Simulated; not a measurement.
A nudged elastic band was laid between two geometries of BH3O2Si (7 atoms, charge 0, multiplicity 1).

Method: RKS PBE-D4/def2-SVP.

```
movable images  : 7
climbing image  : yes
spring          : 5.0 eV/Å²
optimiser       : quadratic models (default)
start path      : through a guess of the saddle point
force threshold : 0.05 eV/Å
iteration limit : 60
end points      : relaxed
```

Initial state:

```xyz
7
Properties=species:S:1:pos:R:3
O -1.087 0.762 -1.171
Si 0.004 0.532 0.074
B 1.202 -0.961 0.114
O 0.020 -1.173 0.721
H -1.962 1.098 -0.904
H -0.339 1.421 1.234
H 2.163 -1.678 -0.068
```

Final state:

```xyz
7
Properties=species:S:1:pos:R:3
O -1.426 0.961 -0.671
Si -0.070 0.609 0.243
B 1.097 -0.904 0.043
O 0.022 -1.111 0.829
H -1.427 0.593 -1.572
H -0.188 1.495 1.437
H 1.992 -1.644 -0.309
```

(1) What changes between the two ends?

(2) Give the energies along the band, and the barrier.

(3) What is the geometry of the highest image?

(4) What are the harmonic wavenumbers there?

The band took 12 iterations and roughly 80 core-seconds.

Results:

(1) No bond is made or broken. The dihedral H5–O1–Si2–O4 goes from 94 to -73°.

(2) The run converged. The highest image is number 4 of 0 to 8, 0.106 eV above the first end and 0.145 eV above the last; the last end lies 0.039 eV below the first. A vibrational analysis at the climbing image gives one clearly imaginary mode, 258i cm⁻¹: a first-order saddle point.

| image | path coordinate (Å) | energy (eV) | dihedral H5–O1–Si2–O4 (°) |
| --- | --- | --- | --- |
| 0 | 0.00 | 0.000 | 94 |
| 1 | 0.25 | 0.018 | 117 |
| 2 | 0.49 | 0.060 | 142 |
| 3 | 0.74 | 0.094 | 166 |
| 4 | 0.98 | 0.106 | -171 |
| 5 | 1.24 | 0.091 | -147 |
| 6 | 1.50 | 0.045 | -123 |
| 7 | 1.76 | -0.012 | -97 |
| 8 | 2.02 | -0.039 | -73 |

(3) 
```xyz
7
Properties=species:S:1:pos:R:3
O -1.457 0.500 -0.828
Si -0.106 0.483 0.166
B 1.205 -0.917 0.069
O 0.093 -1.188 0.788
H -1.603 1.317 -1.336
H -0.303 1.406 1.334
H 2.171 -1.600 -0.194
```

(4) 258i, 250, 263, 487, 599, 694, 709, 742, 817, 893, 962, 1302, 2152, 2595, 3779 cm⁻¹.

The run took 93 s on 1 thread of Intel(R) Xeon(R) 6975P-C (Granite Rapids), with other jobs on the host, peak memory 0.14 GiB.
